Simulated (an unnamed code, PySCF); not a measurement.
Al(H)2(F)(OMe2) (C2H8AlFO), SMILES O(C)C.[AlH2][F] (of its parts, which are bonded in the computed structure), neutral, multiplicity 1. Atoms are numbered in the order given.

```xyz
13

Al     0.2887    -1.2189    -0.0472
H      1.6552    -1.5559     0.6961
H      0.1411    -1.4181    -1.6242
F     -1.1482    -1.4525     0.8262
C      1.3777     1.4915    -0.4194
O      0.2796     0.7501     0.1036
C     -0.9785     1.4315     0.0991
H      1.4973     2.4242     0.1536
H      2.2738     0.8678    -0.2993
H      1.2149     1.7182    -1.4860
H     -1.2684     1.6804    -0.9352
H     -0.8963     2.3478     0.7040
H     -1.7009     0.7366     0.5433
```

Coordinates come from a ωB97X-D3(BJ)/def2-SVP optimisation. The structure was generated by enumeration; whether it is a known compound was not checked.

Two levels are set side by side: PBE-D3(BJ)/def2-SVP (unnamed code) and ωB97X-D3(BJ)/def2-SVP (PySCF). Each level has its own optimised geometry; the coordinates shown are those of the second. Frequencies come from the Hessian of PySCF at each geometry. Differences are taken from unrounded values.

| quantity | ωB97X-D3(BJ) |
|---|---|
| mean bond length (Å) | 1.360 |
| bond Al1–F4 (Å) | 1.698 |
| bond Al1–O6 (Å) | 1.975 |
| bond C5–O6 (Å) | 1.424 |
| bond O6–C7 (Å) | 1.431 |
| bond Al1–H2 (Å) | 1.592 |
| bond Al1–H3 (Å) | 1.596 |
| bond C5–H8 (Å) | 1.101 |
| bond C5–H9 (Å) | 1.098 |
| bond C5–H10 (Å) | 1.103 |
| bond C7–H11 (Å) | 1.103 |
| bond C7–H12 (Å) | 1.101 |
| bond C7–H13 (Å) | 1.096 |
| highest harmonic wavenumber (cm⁻¹) | 3230 |
| mean harmonic wavenumber (cm⁻¹) | 1328 |
| zero-point energy (kcal/mol) | 62.65 |

### Question
What does PBE-D3(BJ) give, and how far is it from ωB97X-D3(BJ)? (The exact figures need the calculation; the answer reports its results.)

### Answer

```csv
quantity,PBE-D3(BJ),PBE-D3(BJ) minus ωB97X-D3(BJ)
mean bond length (Å),1.370,0.011
bond Al1–F4 (Å),1.708,0.011
bond Al1–O6 (Å),2.004,0.029
bond C5–O6 (Å),1.430,0.006
bond O6–C7 (Å),1.437,0.007
bond Al1–H2 (Å),1.604,0.013
bond Al1–H3 (Å),1.608,0.011
bond C5–H8 (Å),1.110,0.008
bond C5–H9 (Å),1.106,0.008
bond C5–H10 (Å),1.111,0.009
bond C7–H11 (Å),1.111,0.009
bond C7–H12 (Å),1.109,0.008
bond C7–H13 (Å),1.105,0.009
highest harmonic wavenumber (cm⁻¹),3115,-115
mean harmonic wavenumber (cm⁻¹),1275,-53
zero-point energy (kcal/mol),60.13,-2.52
```

GGA bonds tend to be longer and softer than those of functionals with exact exchange. Differences between two approximate levels are no errors against the true value.
